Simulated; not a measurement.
The same path of CH$_{7}$BO$_{2}$ (11 atoms, charge 0, multiplicity 1) was run 3 times with different band settings. Lost on the way: B1–H2, O6–H11. Made: H2–H11.

Computed with RKS PBE/def2-SVP.

Relaxed end points:

```xyz
11
Properties=species:S:1:pos:R:3
B -0.037 0.041 -0.045
H 0.523 -0.643 0.813
H 0.643 0.683 -0.836
O -1.263 -0.408 -0.568
H -1.618 -1.147 -0.048
O -0.459 1.459 1.063
C -1.275 2.455 0.420
H -2.155 1.990 -0.069
H -1.587 3.225 1.155
H -0.641 2.922 -0.355
H -0.961 1.069 1.805
```

```xyz
11
Properties=species:S:1:pos:R:3
B -0.523 0.172 -0.572
H 0.681 0.890 3.159
H 0.438 -0.561 -0.726
O -1.781 -0.151 -1.016
H -1.792 -1.016 -1.457
O -0.301 1.350 0.076
C -1.333 2.301 0.312
H -2.293 2.005 -0.156
H -1.484 2.411 1.407
H -1.016 3.284 -0.092
H 0.575 0.960 2.399
```

Common settings: movable images 5; spring 5.0 eV/Å²; force threshold 0.03 eV/Å; iteration limit 60; end points relaxed.

| run | climbing image | optimiser | start path |
| --- | --- | --- | --- |
| 1 | yes | quadratic models (default) | through a guess of the saddle point |
| 2 | yes | quadratic models (default) | straight line |
| 3 | from the first iteration | fire | through a guess of the saddle point |

Task: What does each run give, and how far can it be trusted?

Result: Run 1: not converged after 60 iterations, highest image 0.758 eV above the first end. The band didn't meet its force threshold, so its energies are provisional: the largest band force was still 0.06 eV/Å, and over the last iterations the top stayed at 0.76 eV. Neighbouring images lie up to 3.9 Å apart, so the band is torn or far too coarse. Inner images lie below an end point, which means an intermediate or an end that isn't the lowest structure nearby.
Run 2: converged after 40 iterations, highest image 0.768 eV above the first end. The profile has 2 maxima (images 1, 3) with wells between them (image 2): this band takes more than one step, which may be the mechanism or a detour left from its start path. Neighbouring images differ by up to 1.8 eV, so the band resolves the path poorly. The order of the stationary point at the top wasn't checked.
Run 3: not converged after 60 iterations, highest image 0.869 eV above the first end. The band didn't meet its force threshold, so its energies are provisional: the largest band force was still 0.27 eV/Å, and over the last iterations the top stayed at 0.87 eV.
The orbitals stay closed-shell, which can raise the energy where a bond breaks towards radicals; this wasn't checked here.

Timing: 5 timed runs behind this (inputs of 11 atoms; 2 unconverged or failed) lasted 53 s to 11 min of wall time each (median 6.7 min), on 2 threads of Intel Xeon Platinum 8259CL (Skylake/Cascade Lake). Among them: PBE/def2-SVP relaxation (2 runs), 53 to 65 s each; PBE/def2-SVP path search, 6.7 min. Launch command: `dft run input.yaml --threads 2 --pin off --max-ram 3072MiB --backend cpu --events-out ev --progress --plain --runs-dir out`. The times give a sense of scale, and aren't a controlled comparison. The hosts were shared, and the program was a development build.
